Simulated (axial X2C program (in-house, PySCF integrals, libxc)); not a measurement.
# Spin–orbit effects down a group: molecules with Ca, HF

All values come from calculations with an in-house relativistic program for diatomic molecules, spin-free (one-electron X2C) or two-component (2c: spin–orbit coupling with atomic mean-field Coulomb and Gaunt terms, which also bring small scalar terms), in Dyall basis sets with cores contracted in-house; open shells are unrestricted.

Basis sets: At dyall-cv3z, Br dyall-cv3z, Ca dyall-cv3z, F dyall-av3z, I dyall-cv3z.

```tsv
molecule	spin-free state	Re (Å)	ωe (cm⁻¹)	De (eV)	2c state	Re 2c (Å)	ωe 2c (cm⁻¹)	De 2c (eV)
CaF	M_S = 1/2, Λ = 0	1.980	581.7	4.17	Ω = 1/2	1.980	581.7	4.16
CaBr	M_S = 1/2, Λ = 0	2.665	274.1	3.27	Ω = 1/2	2.666	273.8	3.11
CaI	?	?	?	?	?	?	?	?
CaAt	M_S = 1/2, Λ = 0	2.998	207.3	2.47	Ω = 1/2	3.017	200.3	1.68
```

(1) Estimate the 2c Re and ωe of CaI as the mean of its neighbours in the table.

Each entry is the lowest single determinant of a limited PBE0 search at one distance. De goes to single-determinant-based atoms at the same level (for ions the charge split of lowest energy) and is withheld (n/a) where an atom does not fit its ground term or J level. Main or longest-lived isotopes.

## Answers

(1) Re ≈ 2.841 Å, ωe ≈ 237.1 cm⁻¹. The HF runs give the row below, so the estimate misses by -0.074 Å and 9.8 cm⁻¹.

| molecule | spin-free state | Re (Å) | ωe (cm⁻¹) | De (eV) | 2c state | Re 2c (Å) | ωe 2c (cm⁻¹) | De 2c (eV) |
| --- | --- | --- | --- | --- | --- | --- | --- | --- |
| CaI | M_S = 1/2, Λ = 0 | 2.912 | 228.2 | 2.76 | Ω = 1/2 | 2.915 | 227.3 | 2.46 |

Timing: 8 timed runs behind this (inputs of 2 atoms) needed 2.4 to 17 s of wall time each (median 5.9 s), on one thread of various Arm Neoverse and Intel Xeon processors. The hosts were shared with other jobs, which can slow a run.
